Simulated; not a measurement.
Two structures, one formula

The two ends of one reaction step of CH₈BFO, singlet (PBE0-D4/def2-TZVP).

A:

```xyz
12
angstrom
B -0.7271 -0.6636 0.1041
C 0.7042 -0.7946 -0.6092
H -1.6229 -0.2558 -0.6045
H -1.0318 -1.6236 0.7703
H -0.2318 1.3367 0.8930
O -0.5815 0.5128 1.2848
H 0.9480 1.3131 -0.7234
F 0.7915 2.1305 -0.2867
H 0.9172 -0.0950 -1.4404
H 0.7362 -1.7655 -1.1139
H 1.5539 -0.7893 0.0821
H -1.4561 0.6941 1.6438
```

B:

```tsv
atom	x (Å)	y (Å)	z (Å)
B1	-1.4733	-0.5690	0.9154
C2	1.2133	-0.4878	-1.4145
H3	-2.4586	-0.9385	0.3450
H4	-0.7262	-1.2975	1.4910
H5	0.3425	1.4114	1.3797
O6	-1.1664	0.7536	0.9367
H7	0.3828	-0.0593	-1.9766
F8	1.1904	1.7696	1.5565
H9	2.0429	-0.6791	-2.0945
H10	0.9019	-1.4289	-0.9597
H11	1.5309	0.2072	-0.6378
H12	-1.7802	1.3182	0.4588
```

Computed with an electronic-structure code (basis: def2-TZVPP); correlated methods freeze the cores. B3LYP uses VWN-RPA correlation.

Q: Which structure is lower at CCSD(T), and by how much? (To be estimated.)

A: The calculation gives: B, by 24.08 kcal/mol (electronic energy, against the other). By their contacts, A is a complex of CH₇BO ([CH3][BH2][OH2]) + HF and B is a complex of BH₃O ([BH2][OH]) + CH₄ + HF.

All methods give the same order:

```
      method  E(B) − E(A) (kcal/mol)
       SPW92                  -10.83
      PBE-D4                  -20.83
     BLYP-D4                  -26.73
   r2SCAN-D4                  -22.07
      B97M-V                  -23.79
     PBE0-D4                  -21.35
    B3LYP-D4                  -26.54
  r2SCAN0-D4                  -22.29
    BHLYP-D4                  -27.53
CAM-B3LYP-D4                  -25.37
     wB97X-V                  -24.01
     wB97M-V                  -23.15
      B2PLYP                  -26.71
    PBE-QIDH                  -22.23
  RPA on PBE                  -25.16
          HF                  -36.79
         MP2                  -23.70
        CCSD                  -25.58
     CCSD(T)                  -24.08
```

T1 diagnostic: at most 0.011.

Labels in which every atom is bracketed show which atoms are joined, not bond orders.

For scale, one of the runs: CCSD(T)/def2-TZVPP, 236 basis functions, launched by `dft run in.yaml --threads 4 --pin off --events-out ev --progress --plain --max-ram 9574MiB`. Hardware: 4 CPU threads of an Intel Xeon, shared host. Wall time 2.5 min; peak host memory 4.7 GiB.
